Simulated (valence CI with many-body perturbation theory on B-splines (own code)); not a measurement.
**E1 transitions of Rf I**

Level of theory: valence CI with perturbative core correlation (CI+MBPT): four valence electrons over a frozen Dirac-Fock core [Rn] 5f14, radial functions for each j: 9 s, 9 p, 10 d, 8 f, 5 g, 3 h, 1 i, with the one-electron correlation potential Σ1, the two-electron term Σ2, the three-electron term Σ3, Breit, model QED; selected CI, second order for the rest, scaled by the run's own slope (own B-spline code, finite nucleus).

With an open or low-lying d shell, typical errors are a few hundred cm⁻¹, and configurations can be misplaced against each other by 1,000 to 3,000. Among the levels kept, up to 400 cm⁻¹ of a level comes from second order outside the variational space, and about a tenth of that is noise between levels of different J, which matters for small intervals.

Lines 201 to 231 of 231 in falling wavelength, among levels below 4.623 eV, chosen from the strongest by gf and those to the six lowest levels. Wavelengths and rates use the calculated energies, so an error of 400 cm⁻¹ moves a line at 344.0 nm by 1.4 % and its rate by three times that or more. Electric multipoles are in the length gauge, E1 and E2 with the static RPA response of the core. Weak lines are less certain than strong ones. Lines between different terms over intervals too small for the method are left out, as are lines whose strength nearly cancels. The highest levels of a list are the least certain.

Names give the largest LS component (configuration and term), which can be under half, so a name can repeat, a term be missing and a line seem to break the LS rules; names also repeat where a configuration has a term twice. Letters in brackets count levels of one name in rising energy.

```tsv
λ vac (nm)	Upper	Lower	A (s⁻¹)	S (a.u.)
344.0	6d3 7s 5P_2 [b]	6d 7s2 7p 3F°_2	6.12e+06	6.14e-01
343.8	6d2 7s 7p 3D°_1	6d2 7s2 3P_2 [a]	1.79e+07	1.08e+00
336.6	6d2 7s 7p 3F°_2	6d2 7s2 3F_3	3.81e+06	3.58e-01
335.6	6d2 7s 7p 5F°_3 [a]	6d2 7s2 3F_2	7.36e+06	9.61e-01
330.9	7s2 7p2 1D_2	6d 7s2 7p 3F°_2	7.26e+06	6.49e-01
327.7	6d2 7s 7p 3G°_3	6d2 7s2 3F_3	1.09e+07	1.32e+00
324.4	6d 7s2 8p 3D°_1	6d2 7s2 3P_0	1.50e+06	7.58e-02
323.5	6d2 7s 7p 5D°_4	6d2 7s2 3F_3	1.22e+07	1.83e+00
321.9	6d 7s2 8p 3F°_2	6d2 7s2 3F_3	2.00e+05	1.64e-02
320.2	6d2 7s 7p 3D°_2	6d2 7s2 3F_2	2.28e+07	1.85e+00
320.2	6d2 7s 7p 5D°_1 [a]	6d2 7s2 3F_2	1.90e+06	9.23e-02
318.1	6d2 7s 7p 3D°_1	6d2 7s2 3P_0	9.44e+05	4.50e-02
317.7	6d2 7s 7p 5S°_2	6d2 7s2 3F_3	5.28e+05	4.18e-02
317.3	6d2 7s 7p 5D°_3	6d2 7s2 3F_3	3.78e+04	4.17e-03
313.9	6d 7s2 8s 3D_3 [a]	6d 7s2 7p 3F°_2	1.91e+03	2.04e-04
311.4	6d2 7s 7p 5F°_3 [b]	6d2 7s2 3F_2	1.91e+07	1.99e+00
310.8	6d3 7s 3F_2	6d 7s2 7p 3F°_2	4.97e+06	3.69e-01
310.1	6d2 7s 7p 5P°_1	6d2 7s2 3F_2	3.58e+06	1.58e-01
307.8	6d2 7s 7p 3H°_4	6d2 7s2 3F_3	2.11e+05	2.73e-02
301.6	6d 7s2 8s 1D_2	6d 7s2 7p 3F°_2	2.71e+06	1.84e-01
299.6	6d2 7s 7p 5D°_1 [b]	6d2 7s2 3F_2	3.04e+07	1.21e+00
299.5	6d3 7s 3P_1	6d 7s2 7p 3F°_2	1.02e+07	4.05e-01
298.8	6d2 7s 7p 5D°_2	6d2 7s2 3F_2	2.83e+07	1.87e+00
296.8	6d 7s2 8s 3D_3 [b]	6d 7s2 7p 3F°_2	8.22e+04	7.42e-03
290.3	6d2 7s 7p 3F°_2	6d2 7s2 3F_2	2.57e+07	1.55e+00
283.7	6d2 7s 7p 3G°_3	6d2 7s2 3F_2	1.93e+06	1.52e-01
279.8	6d 7s2 8p 3D°_1	6d2 7s2 3F_2	5.52e+07	1.79e+00
279.3	6d 7s2 8p 3F°_2	6d2 7s2 3F_2	5.47e+06	2.94e-01
276.2	6d2 7s 7p 5S°_2	6d2 7s2 3F_2	1.42e+06	7.37e-02
275.9	6d2 7s 7p 5D°_3	6d2 7s2 3F_2	1.39e+06	1.01e-01
275.1	6d2 7s 7p 3D°_1	6d2 7s2 3F_2	1.97e+07	6.08e-01
```

Cost: a run of the calculation behind this took 12 min of wall time on one thread of Intel Xeon at 2.3 GHz. The host was shared with other jobs, which can slow a run.
